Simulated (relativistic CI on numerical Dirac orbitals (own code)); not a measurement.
# Electric-dipole transitions in Fr²⁴⁺

Calculated at this level of theory: Dirac-Coulomb-Breit CI, KLI orbitals optimised for each configuration, model QED, unscaled Slater integrals (own radial code, finite nucleus).

CI space (outside the closed core [Kr] 4d10): 4f14.5s2.5p, 4f14.5s.5p2, 4f14.5s2.5d, 4f14.5s.5p.5d, 4f14.5s2.5f, 4f13.5s2.5p2, 4f14.5s.5p.5f, 4f14.5s2.5g, 4f14.5p2.5d, 4f14.5s2.6s, 4f14.5s.5d2, 4f14.5s.5p.5g, 4f14.5s2.6p, 4f13.5s2.5p.5d, 4f14.5p2.6s, 4f14.5s.5p.6s, 4f14.5s.5d.6s, 4f14.5s2.6d, 4f14.5s.5p.6p, 4f14.5p2.5g, 4f14.5p3, 4f13.5p4, 4f14.5p.5d2, 4f14.5d3, 4f14.5d2.5f, 4f13.5p2.5d2, 4f14.5p.5f2, 4f14.5d.5f2, 4f14.5f3, 4f13.5p2.5f2, 4f14.5p2.5f, 4f13.5p3.5f, 4f14.5s.5d.5f. Double excitations out of closed p, d and f shells are left out; levels of such configurations are missing from the list, as are those of other unlisted configurations, and high levels can miss mixing partners. These lack a partner that the ground configuration has and come out too high: 4f13.5s2.5p.5d, 4f14.5s2.5g, 4f14.5s2.6s, 4f14.5s2.6p, 4f14.5s2.6d.

```tsv
λ vac (Å)	Lower	Upper	A (s⁻¹)	log gf	S velocity/length
85.073	4f13.5s2.5p2 2F°_7/2 [8]	4f13.5s2.5p.5d 2F_7/2 [88]	7.14e+11	0.79	0.91
85.078	4f13.5s2.5p2 2F°_5/2 [9]	4f13.5s2.5p.5d 2F_5/2 [102]	7.29e+11	0.68	0.91
85.829	4f13.5s2.5p2 2F°_7/2 [8]	4f13.5s2.5p.5d 2G_9/2 [85]	7.13e+11	0.90	0.92
85.888	4f13.5s2.5p2 2F°_5/2 [9]	4f13.5s2.5p.5d 2G_7/2 [101]	7.00e+11	0.79	0.92
86.310	4f13.5s2.5p2 2F°_7/2 [8]	4f13.5s2.5p.5d 2D_5/2 [82]	5.52e+11	0.57	0.92
87.090	4f13.5s2.5p2 4F°_9/2 [16]	4f13.5s2.5p.5d 4D_7/2 [139]	4.24e+11	0.59	0.92
87.148	4f13.5s2.5p2 2H°_9/2 [29]	4f13.5s2.5p.5d 2I_11/2 [176]	5.06e+11	0.84	0.86
87.221	4f13.5s2.5p2 2H°_11/2 [19]	4f13.5s2.5p.5d 2I_13/2 [148]	6.78e+11	1.03	0.86
87.269	4f14.5s.5p2 4P_3/2 [4]	4f14.5s.5p.5d 4D°_3/2 [56]	4.35e+11	0.30	0.99
87.288	4f13.5s2.5p2 2G°_9/2 [23]	4f13.5s2.5p.5d 4G_11/2 [156]	4.95e+11	0.83	0.87
87.353	4f14.5s.5p2 4P_3/2 [4]	4f14.5s.5p.5d 4D°_5/2 [54]	2.55e+11	0.24	0.99
87.980	4f14.5s.5p2 4P_1/2 [3]	4f14.5s.5p.5d 4D°_3/2 [35]	6.95e+11	0.51	0.99
88.006	4f14.5s.5p2 4P_1/2 [3]	4f14.5s.5p.5d 4D°_1/2 [34]	7.44e+11	0.24	0.98
88.127	4f14.5s2.5p 2P°_1/2 [1]	4f14.5s2.5d 2D_3/2 [10]	6.72e+11	0.50	0.98
89.630	4f14.5s.5p2 2D_3/2 [6]	4f14.5s.5p.5d 2F°_5/2 [61]	4.45e+11	0.51	0.99
89.828	4f14.5s.5p2 2D_5/2 [5]	4f14.5s.5p.5d 4F°_7/2 [57]	5.02e+11	0.69	0.99
90.063	4f14.5p3 2P°_3/2 [15]	4f14.5p2.5d 2F_5/2 [121]	5.66e+11	0.62	1.00
90.524	4f14.5s.5p2 2D_5/2 [5]	4f14.5s.5p.5d 4D°_5/2 [54]	3.57e+11	0.42	0.99
99.938	4f14.5s2.5d 2D_3/2 [10]	4f14.5s2.5f 2F°_5/2 [74]	3.24e+11	0.46	0.99
105.10	4f14.5s2.5d 2D_3/2 [10]	4f14.5s.5p.5d 2D°_5/2 [69]	6.27e+11	0.79	0.98
107.64	4f14.5s.5p.5d 4F°_9/2 [58]	4f14.5s.5p.5f 4G_11/2 [248]	4.66e+11	0.99	0.98
109.23	4f14.5s.5p.5d 2D°_5/2 [69]	4f14.5s.5p.5f 2F_7/2 [281]	9.73e+11	1.14	0.99
111.16	4f14.5s2.5d 2D_5/2 [12]	4f14.5s2.5f 2F°_7/2 [73]	8.04e+11	1.08	0.99
111.24	4f14.5s2.5p 2P°_3/2 [2]	4f14.5s.5p2 2P_3/2 [14]	5.40e+11	0.60	0.97
111.54	4f14.5s.5p.5d 4F°_7/2 [37]	4f14.5s.5p.5f 4G_9/2 [134]	3.63e+11	0.83	0.99
111.76	4f14.5s2.5f 2F°_5/2 [74]	4f14.5s.5p.5f 2G_7/2 [287]	1.04e+12	1.19	0.98
113.03	4f13.5s2.5p2 2G°_9/2 [44]	4f13.5s2.5p.5d 2H_11/2 [201]	4.10e+11	0.97	0.81
113.30	4f14.5s2.5f 2F°_7/2 [73]	4f14.5s.5p.5f 2G_9/2 [283]	1.14e+12	1.34	0.98
113.51	4f14.5s2.5p 2P°_1/2 [1]	4f14.5s.5p2 2P_1/2 [7]	3.56e+11	0.14	0.97
114.11	4f14.5s.5p2 2P_3/2 [14]	4f14.5p3 2P°_3/2 [76]	6.66e+11	0.72	1.00
114.56	4f13.5s2.5p2 2G°_9/2 [52]	4f13.5s2.5p.5d 2I_11/2 [222]	5.32e+11	1.10	0.82
114.58	4f13.5s2.5p2 4G°_11/2 [43]	4f13.5s2.5p.5d 2I_13/2 [196]	5.35e+11	1.17	0.82
114.68	4f14.5s.5p2 4P_5/2 [11]	4f14.5s.5p.5d 2F°_7/2 [66]	1.92e+11	0.48	0.98
115.34	4f14.5s.5p2 4P_5/2 [11]	4f14.5s.5p.5d 2F°_7/2 [64]	1.78e+11	0.45	0.99
115.39	4f14.5s2.5p 2P°_1/2 [1]	4f14.5s.5p2 2D_3/2 [6]	1.74e+11	0.14	0.97
116.85	4f14.5s.5p2 2P_3/2 [14]	4f14.5s2.5f 2F°_5/2 [74]	3.88e+11	0.68	0.98
117.19	4f14.5s2.5p 2P°_3/2 [2]	4f14.5s2.5d 2D_5/2 [12]	3.88e+11	0.68	0.97
117.74	4f14.5s.5p2 2D_3/2 [6]	4f14.5p3 2D°_5/2 [40]	2.91e+11	0.56	0.99
117.98	4f14.5s.5p2 2P_1/2 [7]	4f14.5p3 2D°_3/2 [41]	3.68e+11	0.49	0.98
119.08	4f14.5s.5p2 4P_5/2 [11]	4f14.5s.5p.5d 2D°_5/2 [62]	2.73e+11	0.54	0.99
119.29	4f13.5s2.5p2 4G°_7/2 [25]	4f13.5s2.5p.5d 2G_9/2 [108]	2.44e+11	0.72	0.88
119.42	4f13.5s2.5p2 4F°_9/2 [16]	4f13.5s2.5p.5d 4G_11/2 [89]	2.57e+11	0.82	0.88
120.78	4f14.5s.5p2 4P_3/2 [4]	4f14.5s.5p.5d 4P°_5/2 [36]	2.04e+11	0.43	0.99
121.91	4f13.5s2.5p2 2H°_11/2 [19]	4f13.5s2.5p.5d 4I_13/2 [91]	1.90e+11	0.77	0.81
122.86	4f14.5s.5p2 2D_5/2 [5]	4f14.5s.5p.5d 4F°_7/2 [37]	1.58e+11	0.46	0.99
```

Terms are leading LS components. Brackets give the number of a level in order of energy, since labels repeat. The list gives strong lines, with weight on those to low levels, among the lowest 400 of 4385 levels, so that lines to higher ones, which can be the strongest, are missing. Levels whose partners in the same complex of configurations lie outside the list can be far off, and so can their lines. Rates are taken at the computed energies, electric ones in the length gauge. A velocity-to-length ratio far from 1 marks an uncertain rate.

At this charge energies of transitions that change n are usually good to better than 1 %, and those within a shell (Δn = 0) to a few per cent.

(1) From the table, what is the radiative lifetime of 4f14.5s.5p.5d 4D°_5/2?

Results:

(1) The listed rates from this level add up to about 6.12e+11 s⁻¹, 98 % of its decay; with all channels τ = 1.61e-12 s.

LS names give the leading component of a level, which can be under half, so a name can repeat, a term be missing and a line seem to break the LS rules.

The calculation behind this took 7.7 s of wall time on one thread of Arm Neoverse V2. The host was shared with other jobs, which can slow a run.
